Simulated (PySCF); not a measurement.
The gradient vanishes at this geometry of B4Si2 (point group C2v).

```xyz
6

B     -1.8499    -0.9022     0.0000
Si     0.0003    -1.3863     0.0000
B      1.8515    -0.9026     0.0000
B      1.0046     0.4879     0.0000
Si     0.0004     2.2198     0.0000
B     -1.0071     0.4899     0.0000
```
Charge 0, spin multiplicity 1.

Task: Minimum or saddle, according to PBE0-D3(BJ)/def2-SVP, restricted, density fitting as run in PySCF?

Result: Saddle of order 2, 543i, 120i cm⁻¹. Modes (cm⁻¹): 543i, 120i, 121, 254, 353, 433 (the lowest ones). The lowest imaginary mode moves mainly B3, B1, Si2. Stepping along it and relaxing lowers the energy by 19.3 kcal/mol: the network is kept, and the end is three-dimensional, 9 bonds (2 B with 2 neighbours, 2 B with 4 neighbours, 1 Si with 2 neighbours, 1 Si with 4 neighbours) (that point against this one: B–B 1.58/1.93 against 1.63/2.01 Å; B–Si 1.91/1.98/2.07 against 1.91/2.00/2.13 Å; sorted bond angles differing by up to 30°; B–Si–B–Si torsions 49/50/65° against 0°), and the point group is then Cs (first-order saddle, 101i cm⁻¹). Further pushes lead 71.5 kcal/mol lower still, to a minimum (planar, 9 bonds (2 B with 3 neighbours, 2 B with 4 neighbours, 2 Si with 2 neighbours); C2h). Grid noise in these wavenumbers is a few cm⁻¹. The multiplicity was held at 1; other spin states were not compared, and one may lie lower. At the first point: The restricted singlet is unstable at its end point: a broken-symmetry unrestricted one lies 14.1 kcal/mol lower (<S²> = 1.21), a sign of diradical character. At the end point: The restricted singlet is unstable at its end point: a broken-symmetry unrestricted one lies 0.16 kcal/mol lower (<S²> = 0.22), a sign of diradical character.
